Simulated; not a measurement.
The program was given this input:
Input:
```yaml
crystal:
  periodic: [false, false, false]
  atoms:
    - {symbol: C, position_ang: [-1.07799219, 0.02838501, 0.00627118]}
    - {symbol: C, position_ang: [0.34217185, -0.47008600, 0.13522217]}
    - {symbol: N, position_ang: [1.23983392, 0.32551057, -0.11379751]}
    - {symbol: H, position_ang: [-1.55551587, -0.60779227, -0.73783391]}
    - {symbol: H, position_ang: [-1.53194100, -0.09395255, 0.98882234]}
    - {symbol: H, position_ang: [-1.17645856, 1.07337678, -0.30336599]}
basis:
  gaussian:
    orbitals: cc-pVDZ
hamiltonian:
  xc: b3lyp
magnetization: {spin_polarized: true, initial_magnetization: 2}
```

### Question
Estimate the number of basis functions that the program with B3LYP/cc-pVDZ returns for this input.

### Answer
57

### Question
Estimate the total energy that B3LYP/cc-pVDZ returns for this input.

### Answer
-132.5868 Eh

### Question
What <S^2> does B3LYP/cc-pVDZ give?

### Answer
2.003
